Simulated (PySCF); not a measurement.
Al(H)(Cl)(NH2) (AlClH₃N), SMILES [AlH]([Cl])[NH2]. Heavy atoms are numbered as in [AlH:1]([Cl:3])[NH2:4]. Hydrogens are named by the atom that carries them.

Geometry: PBE0-D3(BJ)/def2-TZVP. Other conformers were not sampled.

These are PBE/def2-TZVPD run with PySCF values and carry that method's errors.

Mulliken values depend strongly on the basis, most of all with diffuse functions as here. ESP charges are fitted to the potential on shells at 1.4 to 2.0 van der Waals radii. Atomic charges (e), one atom of each kind:

```
atom       meta-Löwdin    IAO  Mulliken  ESP fit
---------  -----------  -----  --------  -------
Al1 (AlH)         0.71   0.87      0.17     0.80
H on Al1         -0.13  -0.20     -0.05    -0.22
Cl3              -0.33  -0.36     -0.23    -0.29
N4 (NH2)         -0.72  -0.87     -0.25    -1.03
H on N4           0.24   0.28      0.19     0.37
```
